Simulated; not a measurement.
Problem. The mean radii <r> (bohr) of the occupied orbitals of an atom or ion are listed with their occupations. Method: scalar-relativistic Kohn-Sham, PBE, spin-polarised, spherical densities, finite nucleus; Fermi nuclear charge, rms radius of each element as measured or else 0.836 A^(1/3) + 0.57 fm; computed with a radial shooting solver on a logarithmic mesh with Libxc functionals.

orbital  occ.      <r>
1s down     1  0.01200
1s up       1  0.01200
2s up       1  0.05032
2s down     1  0.05032
2p up       3  0.04811
2p down     3  0.04811
3s up       1   0.1301
3s down     1   0.1301
3p up       3   0.1364
3p down     3   0.1364
3d up       5   0.1247
3d down     5   0.1246
4s up       1   0.2794
4s down     1   0.2794
4p up       3   0.3047
4p down     3   0.3047
4d up       5   0.3149
4d down     5   0.3148
4f up       7   0.3046
4f down     7   0.3045
5s up       1   0.5667
5s down     1   0.5657
5p up       3   0.6420
5p down     3   0.6408
5d up       5   0.7377
5d down     5   0.7367
6s up       1    1.202
6s down     1    1.211
6p up       3    1.457
6p down     3    1.473
5f up       7   0.9870
5f down     2   0.9979

Name the element and its charge. Open shells, if any, are filled with parallel spins first.

Solution. Z = 100, fermium, charge +5: Fm5+ in [Rn] 5f9. The 1s radius gives Z: for a bare nucleus <r> = (2 gamma + 1)/(2Z) with gamma = sqrt(1 - (Z/c)^2), 0.01184 bohr for Z = 100, and screening makes it slightly larger (0.01200 here). The occupations add up to 95, and the charge is Z minus that.

The run behind this needed 0.35 s of wall time on one thread (processor not recorded).
